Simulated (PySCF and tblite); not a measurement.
Values are calculated unless marked as measured or tabulated.
5 regioisomers of C6H2N2S:

```csv
isomer,SMILES
A,[CH:1]#[C:2][c:3]1[n:4][s:5][cH:6][c:7]1[C:8]#[N:9]
B,[CH:1]#[C:2][c:3]1[s:4][n:5][cH:6][c:7]1[C:8]#[N:9]
C,[CH:1]#[C:2][c:3]1[cH:4][c:5]([C:6]#[N:7])[n:8][s:9]1
D,[CH:1]#[C:2][c:3]1[cH:4][c:5]([C:6]#[N:7])[s:8][n:9]1
E,[CH:1]#[C:2][c:3]1[cH:4][s:5][n:6][c:7]1[C:8]#[N:9]
```

Each isomer is a Boltzmann average at 298.15 K over at most 4 conformers: GFN2-xTB geometries, energies CAM-B3LYP/pcSseg-1 (IEF-PCM, benzene) (D3(BJ) added where defined), GIAO shieldings CAM-B3LYP/pcSseg-1 (IEF-PCM, benzene), GFN2-xTB thermal terms. Programs: PySCF with density fitting and tblite.

Problem. What shifts does each isomer give (ppm)?

Solution. 
A: ¹H (against TMS): 9.24 (H6, 1H), 3.26 (H1, 1H). ¹³C (against TMS): 179.1 (C6), 159.9 (C3), 120.9 (C7), 119.9 (C8), 95.0 (C1), 79.8 (C2).

B: ¹H (against TMS): 8.54 (H6, 1H), 4.54 (H1, 1H). ¹³C (against TMS): 176.8 (C3), 167.7 (C6), 121.3 (C7), 119.9 (C8), 115.9 (C1), 73.3 (C2).

C: ¹H (against TMS): 7.94 (H4, 1H), 4.08 (H1, 1H). ¹³C (against TMS): 168.0 (C3), 148.0 (C5), 144.3 (C4), 121.4 (C6), 108.0 (C1), 74.8 (C2).

D: ¹H (against TMS): 8.00 (H4, 1H), 3.05 (H1, 1H). ¹³C (against TMS): 157.4 (C3), 153.1 (C5), 147.4 (C4), 118.0 (C6), 90.9 (C1), 81.8 (C2).

E: ¹H (against TMS): 8.98 (H4, 1H), 3.40 (H1, 1H). ¹³C (against TMS): 173.7 (C4), 151.9 (C7), 133.1 (C3), 120.4 (C8), 98.2 (C1), 76.8 (C2).

Shifts are unscaled: against experiment ¹³C can be off by 15 ppm or more and ¹H by 0.8 ppm.

Run time: the run behind this (11 atoms in its input) took 2.4 min of wall time on one thread of Intel Xeon Platinum 8488C, with a peak memory of 0.92 GiB. The host was shared with other jobs.
